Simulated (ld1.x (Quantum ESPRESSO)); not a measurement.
## Building the PAW potential for tin (PBE, fully relativistic).

| Quantity | Value |
| --- | --- |
| Element | tin (Sn) |
| Generator | ld1.x (Quantum ESPRESSO) 7.5 |
| Type | PAW |
| Functional | PBE |
| Relativity | fully relativistic |
| Frozen core | [Kr] 4d10 |
| Valence charge | 4 |
| Reference configuration | 5s2 5p2 |
| Partial waves | 5s (bound): rcut 1.65, rcutus 1.95 bohr; 5s channel at -0.45 Ry: rcut 1.65, rcutus 1.95 bohr; 5p (bound): rcut 2.05, rcutus 2.70 bohr; 5p channel at 0.05 Ry: rcut 2.05, rcutus 2.70 bohr; 5d channel at 0.2 Ry: rc 2.25 bohr |
| Local potential | the d channel |
| Core correction | Bessel-smoothed model core inside 1.75 bohr |
| Augmentation charge | PSQ, radius 1.45 bohr |

Open shells are filled in proportion to 2j + 1 (rel_dist='average').

All-electron outer shells of the reference configuration (PBE, scalar-relativistic, ld1.x):

| shell | level (eV) | outermost node (bohr) | outermost maximum (bohr) |
| --- | --- | --- | --- |
| 4p | -89.70 | 0.41 | 0.79 |
| 4d | -25.84 | 0.39 | 0.88 |
| 5s | -10.55 | 0.98 | 2.01 |
| 5p | -3.69 | 1.09 | 2.55 |

(1) Does this generation succeed?

Results:

(1) No. ld1.x (Quantum ESPRESSO) 7.5 stopped with "new_paw_hamiltonian: negative rho": the spherical valence density built from the smooth waves and the augmentation charge turned negative at some radius.

Run time: the calculation behind this lasted 0.18 s of wall time on one thread (processor not recorded).
